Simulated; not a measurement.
Results of a calculation; reference values are marked as such.
Species: Ac XI. Configuration: [Kr] 4d10 4f14 5s2 5p5.5 5d10 6s1 5f0.5 (fractional occupations, a model configuration).

Level of theory: scalar-relativistic Kohn-Sham, PBE, spin-polarised, spherical densities, point nucleus; open shells are filled with parallel spins first (spin-orbit coupling, left out, can overturn this in heavy ions) (a radial shooting solver on a logarithmic mesh with Libxc functionals).

Energy parts (eV):
| part | energy |
|---|---|
| total | -698702.01 |
| kinetic | 811970.34 |
| electron-nucleus | -1749753.47 |
| Hartree | 251060.82 |
| exchange-correlation | -11979.71 |

Orbitals (lengths in bohr, moments of r in powers of bohr; r(max) is where P^2 peaks):
orbital  occ.  eigenvalue (eV)    r(max)
1s up       1        -107264.8  0.008602
1s down     1        -107264.6  0.008602
2s up       1        -19913.72   0.05075
2s down     1        -19913.61   0.05075
2p up       3        -16736.01   0.04303
2p down     3        -16735.88   0.04303
3s up       1        -5068.056    0.1434
3s down     1        -5067.879    0.1434
3p up       3        -4178.550    0.1455
3p down     3        -4178.363    0.1455
3d up       5        -3369.660    0.1188
3d down     5        -3369.491    0.1188
4s up       1        -1361.032    0.3202
4s down     1        -1360.796    0.3202
4p up       3        -1070.110    0.3408
4p down     3        -1069.869    0.3408
4d up       5        -764.6542    0.3444
4d down     5        -764.3856    0.3444
4f up       7        -436.0712    0.3018
4f down     7        -435.7585    0.3018
5s up       1        -395.3434    0.6721
5s down     1        -394.3687    0.6720
5p up       3        -306.6754    0.7455
5p down   2.5        -305.5540    0.7452
5d up       5        -209.5590    0.8474
5d down     5        -208.1838    0.8461
6s up       1        -157.8820     1.378
6s down     0        -155.8744     1.378
6p up       0        -130.5204     1.567
6p down     0        -128.6116     1.571
5f up     0.5        -119.1001     1.087
5f down     0        -117.3254     1.080
7s up       0         -86.2485     2.515

The highest occupied level is 5f up at -119.10 eV. The configuration is held as typed, so some empty levels lie below it. Spin moment in Bohr magnetons: 2.

Run time: the calculation behind this took 0.28 s on one thread (processor not recorded).
